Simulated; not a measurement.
Cost and result up the ladder for Cu(NCMe)(vinyl) (C₄H₆CuN) (12 atoms). Total charge 0; singlet. Geometry: r2SCAN-D4/def2-SVP.

Cartesian coordinates in Å:
```
C 0.727 -1.983 0.202
C 1.221 -3.341 0.154
C -0.940 2.598 0.367
C -1.241 3.368 -0.698
Cu -0.298 0.833 0.301
N 0.329 -0.889 0.241
H 1.357 -3.731 1.175
H 2.189 -3.376 -0.369
H 0.508 -3.988 -0.379
H -1.101 3.094 1.343
H -1.133 3.014 -1.733
H -1.617 4.400 -0.603
```

The program on 4 threads of Arm Neoverse V1 on a shared host. Times are rough, and most runs start from the orbitals of an earlier one. ωB97X-V/def2-TZVP serves as the yardstick here, not as an exact answer. Differences are given only for rows in sets of like size (and for xTB, whose basis is part of the method), since another set adds its own error. Binding counts from free atoms at the same level (C triplet, Cu doublet, N quartet, H doublet; other spins of the atoms weren't run), without zero-point energy or a counterpoise term.

Correlated methods freeze 14 core orbitals. The rows differ in basis, and correlated rows in double-zeta sets carry the largest basis error. No other spin state of charge 0 was run.

Correlated methods converge slowly with the basis, most of all in double-zeta sets.

```json
{"level": "PBE-D4/def2-SVP", "functions": "131", "wall time": "1.7 s", "binding energy per atom (eV)": "4.39", "difference from ωB97X-V/def2-TZVP (eV)": "–", "remarks": "–"}
{"level": "PBE0-D4/def2-SVP", "functions": "131", "wall time": "2.2 s", "binding energy per atom (eV)": "4.25", "difference from ωB97X-V/def2-TZVP (eV)": "–", "remarks": "–"}
{"level": "revPBE-D4/def2-TZVP", "functions": "236", "wall time": "3.1 s", "binding energy per atom (eV)": "4.20", "difference from ωB97X-V/def2-TZVP (eV)": "0.04", "remarks": "–"}
{"level": "BLYP-D4/def2-TZVP", "functions": "236", "wall time": "3.3 s", "binding energy per atom (eV)": "4.21", "difference from ωB97X-V/def2-TZVP (eV)": "0.05", "remarks": "–"}
{"level": "PBE-D4/def2-TZVP (with forces)", "functions": "236", "wall time": "3.6 s", "binding energy per atom (eV)": "4.32", "difference from ωB97X-V/def2-TZVP (eV)": "0.16", "remarks": "–"}
{"level": "MP2/def2-TZVP", "functions": "236", "wall time": "4.6 s", "binding energy per atom (eV)": "4.13", "difference from ωB97X-V/def2-TZVP (eV)": "-0.03", "remarks": "test for broken spin undecided"}
{"level": "PBE0-D4/def2-TZVP", "functions": "236", "wall time": "5.5 s", "binding energy per atom (eV)": "4.19", "difference from ωB97X-V/def2-TZVP (eV)": "0.03", "remarks": "–"}
{"level": "r2SCAN-D4/def2-TZVP", "functions": "236", "wall time": "7 s", "binding energy per atom (eV)": "4.20", "difference from ωB97X-V/def2-TZVP (eV)": "0.04", "remarks": "–"}
{"level": "ωB97X-V/def2-TZVP", "functions": "236", "wall time": "12 s", "binding energy per atom (eV)": "4.16", "difference from ωB97X-V/def2-TZVP (eV)": "0.00", "remarks": "–"}
{"level": "CCSD(T)/def2-SVP", "functions": "131", "wall time": "23 s", "binding energy per atom (eV)": "3.99", "difference from ωB97X-V/def2-TZVP (eV)": "–", "remarks": "test for broken spin undecided"}
```
